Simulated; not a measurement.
Reactions of CH3FNP, SMILES `FC=NP`.

Calculated with an electronic-structure code (gas phase, PBE0-D4/def2-TZVP geometries, no zero-point term in ΔE). CCSD(T)/CBS is the MP2 limit (def2-TZVPP, def2-QZVPP) plus CCSD(T) − MP2 in def2-TZVPP, frozen cores. This one scheme is used for every species. Double bonds are as drawn, so ΔE can hold a change between cis and trans. Functionals use def2-TZVPP. For As, Se outer-core shells are correlated without core-valence functions, which leaves a few kJ/mol of doubt a bond. Scalar relativity is left out up to krypton. One conformer a species, not always the lowest.

| reaction | ωB97X-V (kJ/mol) |
| --- | --- |
| `F/C=N/P` + `CNC` → `CN(C)P` + `N=CF` | -13 |
| `F/C=N/P` + PH₃ → `PP` + `N=CF` | -25 |
| `F/C=N/P` + `O[SiH2]O` → `O[SiH2]OP` + `N=CF` | -15 |
| `F/C=N/P` + `OCS` → `OCSP` + `N=CF` | -43 |
| `F/C=N/P` + `SC=[Se]` → `PSC=[Se]` + `N=CF` | -30 |
| `F/C=N/P` + `O[AsH2]` → `PO[AsH2]` + `N=CF` | -13 |

Question: Give the CCSD(T)/CBS values in the same order. (Estimate.)

Answer: the program gave: -14, -30, -14, -48, -36, -14 kJ/mol.

Largest T1 diagnostic: 0.017, for `SC=[Se]`.

Wall-clock times of runs on species here (4 to 12 atoms): PBE0-D4/def2-TZVPP single point (14 runs), 0.65 to 7 s each; PBE0-D4/def2-TZVP vibrational analysis (14 runs), 8.5 s to 4.5 min each. They ran on 2 to 4 threads of various Arm Neoverse and Intel Xeon processors (where recorded). Some hosts were shared, and the program was a development build.
